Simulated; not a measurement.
Computed with an electronic-structure code on PBE0-D4/def2-TZVP structures; ΔE is electronic, products minus reactants. CCSD(T)/CBS adds triple-zeta CCSD(T) − MP2 to the extrapolated MP2 energy (def2 sets, frozen cores). This one scheme is used for every species. DFT in def2-TZVPP. For Se outer-core shells are correlated without core-valence functions, which leaves a few kJ/mol of doubt a bond. Scalar relativity is left out up to krypton.

`CC=C=S` + `C[SeH]` → dimethyl selenide + `C=C=S`  (substitution at a C–C bond)

`CC=C=S`:

Cartesian coordinates in Å:
```
C -0.596 -0.755 -0.310
C 0.610 0.033 0.106
C 0.583 1.288 0.460
S 0.538 2.785 0.880
H -0.477 -1.136 -1.328
H -0.743 -1.615 0.350
H -1.496 -0.143 -0.278
H 1.581 -0.458 0.121
```

`C[SeH]`:

Z-matrix (Å, degrees):
```
C
Se 1 1.949
H 1 1.088 2 110.6
H 1 1.087 2 110.6 3 -123.3
H 1 1.089 2 106.0 3 118.4
H 2 1.468 1 95.4 3 61.7
```

`C[Se]C`:

```xyz
9

C    -0.691   -1.038    0.745
Se    0.130    0.686    1.088
C     0.693    1.045   -0.734
H    -1.514   -0.933    0.039
H    -1.078   -1.402    1.696
H     0.048   -1.741    0.364
H     1.392    0.281   -1.072
H    -0.171    1.088   -1.396
H     1.192    2.013   -0.729
```

`C=C=S`:

Cartesian coordinates in Å:
```
C -0.307 -0.525 -0.061
C 0.347 0.595 0.069
S 1.126 1.927 0.225
H -0.615 -0.872 -1.041
H -0.551 -1.125 0.807
```

| level | ΔE (kcal/mol) |
| --- | --- |
| B97M-V | 1.1 |
| PBE0 | 1.3 |
| RPA@PBE/def2-TZVPP | 0.6 |
| HF/def2-SVP | 4.4 |

(1) What does CCSD(T)/CBS give? (Best estimate.)

(2) What do rigid-rotor, harmonic-oscillator terms from PBE0-D4/def2-TZVP frequencies (298.15 K, 1 bar) make of the CCSD(T)/CBS value? (Best estimate.)

Largest T1 diagnostic among the species: 0.017.

## Answers

(1) Computed: +0.7 kcal/mol. The listed levels differ from it by 0.4, 0.6, -0.1, 3.7 kcal/mol.

(2) The program gave: ΔZPE = +0.3 kcal/mol, ΔH = +1.1 kcal/mol, ΔS = -12 J/(mol·K), ΔG = +2.0 kcal/mol.

From BLYP to BHLYP (50 % exact exchange), in def2-TZVPP and without D4, ΔE moves by +0.9 kcal/mol. Leaving LDA and LC-ωPBE aside and taking each functional with its dispersion term where it has one, the values, not all of them listed here, spread over 1.2 kcal/mol, from BLYP-D4 to CAM-B3LYP-D4. LDA lies +1.2 kcal/mol from PBE without D4.

CCSD(T)/CBS has its own doubt, a few kJ/mol and more with outer-core shells, so smaller differences from it don't rank the levels.

Wall times of runs on species here (5 to 9 atoms): LC-wPBE/def2-TZVPP single point (2 runs), 0.75 to 1.6 s each; CCSD(T)/def2-SVP single point (4 runs), 0.35 to 3.3 s each; CAM-B3LYP-D4/def2-TZVPP single point (4 runs), 0.75 to 2.5 s each; B3LYP-D4/def2-TZVPP single point (4 runs), 0.9 to 3.3 s each; PBE0-D4/def2-TZVP relaxation (4 runs), 3.4 to 12 s each; PBE0-D4/def2-TZVP vibrational analysis (4 runs), 15 to 72 s each. They ran on 2 to 4 threads of Arm Neoverse V1 or Intel Xeon 6975P-C (where recorded). Some hosts were shared, and the program was a development build.
